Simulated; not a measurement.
Results of a calculation; reference values are marked as such.
All-electron atom: Og I in [Rn] 5f14 6d10 7s2 7p5 7d1 (a chosen configuration; the ground configuration is not known).

Code: a radial shooting solver on a logarithmic mesh with Libxc functionals. Model: Dirac Kohn-Sham, HCTH/407, spin-unpolarised, spherical densities, finite nucleus; open shells are shared between the two j in proportion to 2j + 1; Fermi nuclear charge, rms radius 6.14 fm (estimated from 0.836 A^(1/3) + 0.57 fm).

Energy parts (hartree):
| part | energy |
|---|---|
| total | -54863.3399 |
| kinetic | 83810.1661 |
| electron-nucleus | -156967.3493 |
| Hartree | 19101.0486 |
| exchange-correlation | -807.2053 |

Orbitals (lengths in bohr, moments of r in powers of bohr; <r^-3> diverges for s and p1/2):
orbital	occ.	eigenvalue (hartree)	<r^-3>	small-component weight
1s1/2	2	-8139.872	-	2.36e-01
2s1/2	2	-1701.038	-	5.92e-02
2p1/2	2	-1668.902	-	6.05e-02
2p3/2	4	-1126.196	91150	4.34e-02
3s1/2	2	-462.3147	-	2.09e-02
3p1/2	2	-444.3034	-	2.11e-02
3p3/2	4	-311.7864	25460	1.61e-02
3d3/2	4	-281.2610	4636	1.60e-02
3d5/2	6	-260.2919	2927	1.50e-02
4s1/2	2	-136.2927	-	8.26e-03
4p1/2	2	-126.9358	-	8.25e-03
4p3/2	4	-88.45991	7662	6.28e-03
4d3/2	4	-73.41238	1380	6.05e-03
4d5/2	6	-67.59739	836.3	5.67e-03
4f5/2	6	-47.91929	231.7	5.31e-03
4f7/2	8	-46.17652	207.3	5.16e-03
5s1/2	2	-37.83341	-	3.24e-03
5p1/2	2	-33.43985	-	3.15e-03
5p3/2	4	-21.95886	2284	2.34e-03
5d3/2	4	-15.43214	379.2	2.09e-03
5d5/2	6	-13.87615	224.8	1.94e-03
5f5/2	6	-6.02781	49.72	1.52e-03
5f7/2	8	-5.66498	43.81	1.46e-03
6s1/2	2	-8.24596	-	1.06e-03
6p1/2	2	-6.51143	-	9.71e-04
6p3/2	4	-3.75539	519.7	6.46e-04
6d3/2	4	-1.63582	65.35	4.53e-04
6d5/2	6	-1.37541	36.98	4.02e-04
7s1/2	2	-1.16202	-	2.33e-04
7p1/2	1.66667	-0.69557	-	1.76e-04
7p3/2	3.33333	-0.32369	60.50	9.02e-05
7d3/2	0.4	-0.03128	1.187	1.21e-05
7d5/2	0.6	-0.02711	0.5268	8.69e-06

The highest occupied level is 7d5/2 at -0.738 eV. The electron density at the nucleus is 6.094e+07 e/bohr^3.

Time and hardware: the run behind this took 0.31 s of wall time on one thread (processor not recorded).
